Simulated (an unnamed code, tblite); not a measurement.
Spin states of [OsCp(CO)2(PF3)]+ (C₇H₅F₃O₂OsP⁺), formally d⁶, each relaxed with PBE-D4/def2-SVP in the unnamed code. Electronic energies in the gas phase.

In the def2 sets Os takes a core potential; there is no spin–orbit coupling. The xTB rows come from tblite. Correlated methods freeze 17 core orbitals; core or outer-core shells of Os are correlated, in sets that lack core-valence functions.

Singlet geometry:

Cartesian coordinates in Å:
```
Os 0.1241 0.3382 -0.3384
C 0.2498 -1.6106 0.8673
C 0.4254 -1.9298 -0.5169
C -0.7739 -1.5644 -1.2279
C -1.7090 -1.0423 -0.2582
C -1.0838 -1.0612 1.0271
H 0.9757 -1.7904 1.6706
H 1.3261 -2.3725 -0.9634
H -0.9662 -1.7181 -2.2971
H -2.7278 -0.6916 -0.4712
H -1.5469 -0.7504 1.9729
C -0.8215 1.7410 -1.2481
O -1.4460 2.5301 -1.8098
C 1.7127 0.7380 -1.3411
O 2.6709 0.9054 -1.9588
P 0.7524 1.7467 1.3081
F -0.4048 2.3828 2.1880
F 1.5930 3.0379 0.9436
F 1.6497 1.1113 2.4533
```

Triplet geometry:

Cartesian coordinates in Å:
```
Os 0.5006 0.5243 -0.2079
C -1.4490 -0.6417 -0.7894
C -1.3063 0.4771 -1.6770
C -1.4287 1.6756 -0.8934
C -1.5728 1.3037 0.4871
C -1.6075 -0.1313 0.5509
H -1.4453 -1.6994 -1.0846
H -1.1911 0.4276 -2.7674
H -1.3535 2.7033 -1.2773
H -1.6971 1.9917 1.3333
H -1.7552 -0.7257 1.4625
C 1.6097 1.1217 1.2455
O 2.2349 1.5431 2.1189
C 1.9619 0.1527 -1.4037
O 2.8048 -0.0432 -2.1671
P 1.1399 -1.8616 0.8867
F 0.7926 -1.6375 2.4364
F 2.7323 -1.7180 0.9371
F 1.0299 -3.4624 0.8093
```

Only these spin states were relaxed. A quintet, which d6 allows, wasn't run and may lie lower.

Second-order perturbation terms are unreliable where d shells bring near-degenerate states, and here MP2/def2-SVP lies more than 0.4 eV from the median of the functionals without such a term.

Question: Estimate which spin state lies lowest at each of these levels, and by how much: GFN1-xTB; GFN2-xTB; HF/def2-SVP; PBE-D4/def2-SVP; PBE0-D4/def2-SVP; MP2/def2-SVP.

Answer: 
```json
{"level": "GFN1-xTB", "triplet − singlet (kJ/mol)": "227.4", "lowest of these": "singlet", "remarks": "–"}
{"level": "GFN2-xTB", "triplet − singlet (kJ/mol)": "169.4", "lowest of these": "singlet", "remarks": "–"}
{"level": "HF/def2-SVP", "triplet − singlet (kJ/mol)": "242.2", "lowest of these": "singlet", "remarks": "test for broken spin undecided (singlet)"}
{"level": "PBE-D4/def2-SVP", "triplet − singlet (kJ/mol)": "277.1", "lowest of these": "singlet", "remarks": "–"}
{"level": "PBE0-D4/def2-SVP", "triplet − singlet (kJ/mol)": "292.2", "lowest of these": "singlet", "remarks": "–"}
{"level": "MP2/def2-SVP", "triplet − singlet (kJ/mol)": "367.7", "lowest of these": "singlet", "remarks": "test for broken spin undecided (singlet)"}
```

The xTB methods have no spin-polarisation term.

```tsv
state	donor atoms	mean metal–ligand distance (Å)	range (Å)	Mulliken spin on the metal (PBE0)
singlet	8	2.196	1.92–2.30	0
triplet	8	2.279	1.92–2.70	1.13
```

⟨S²⟩ at PBE0-D4/def2-TZVP: singlet 0.00 (pure 0.00).

Wall times with 19 atoms in the input: PBE-D4/def2-SVP single point in the unnamed code (2 runs), 7.5 to 14 s each on 6 threads; PBE0-D4/def2-SVP single point in the unnamed code (2 runs), 15 to 24 s each on 6 threads; MP2/def2-SVP single point in the unnamed code (2 runs), 15 to 29 s each on 6 threads; PBE-D4/def2-SVP relaxation in the unnamed code (2 runs), 52 s to 2.5 min each on 6 threads. They ran on Intel Xeon at 2.5 GHz. The hosts were shared, and the unnamed code was a development build.
